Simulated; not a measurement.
Starting geometry of a relaxation: Cl2H2O2Si2 (intended: SMILES Cl[Si]1(Cl)O[SiH2]O1), bond Si2-Cl3 stretched by 1.4 A.

```xyz
8

Cl     2.1351    -1.8939     0.2863
Si     1.0002    -0.1438     0.0960
Cl     2.9046     2.7861     0.1146
O     -0.0764    -0.2099    -1.2373
Si    -1.3746    -0.1501    -0.1141
O     -0.2941    -0.0840     1.2195
H     -2.1497    -1.4000    -0.1187
H     -2.1450     1.0957    -0.2462
```
Charge 0, spin multiplicity 1.

Q: Where does a relaxation with B3LYP (VWN5)/def2-TZVP, restricted as run take it?

A: After 13 energy evaluations the energy has fallen by 93.4 kcal/mol and the intended bonds are there. Against the start: Newly counted as bonds: Si2–Cl3 (3.49 → 2.03 Å). The end point (C2v): minimum.

Final geometry:
```xyz
8

Cl     2.3308    -1.5430     0.2856
Si     1.0861     0.0488     0.0938
Cl     2.1978     1.7470     0.1052
O      0.0284    -0.0638    -1.1814
Si    -1.2751    -0.0574    -0.1100
O     -0.1798     0.0567     1.1684
H     -2.0452    -1.3128    -0.1139
H     -2.1430     1.1247    -0.2475
```

Bonds are judged by distance (1.2 times the sum of covalent radii, 1.32 for bridging hydrogen, 1.5 where pieces are held stiffly; atoms across a flat four-ring of two O, N, S or halogen bridges, and doubly bridged s-block atoms, are not joined).
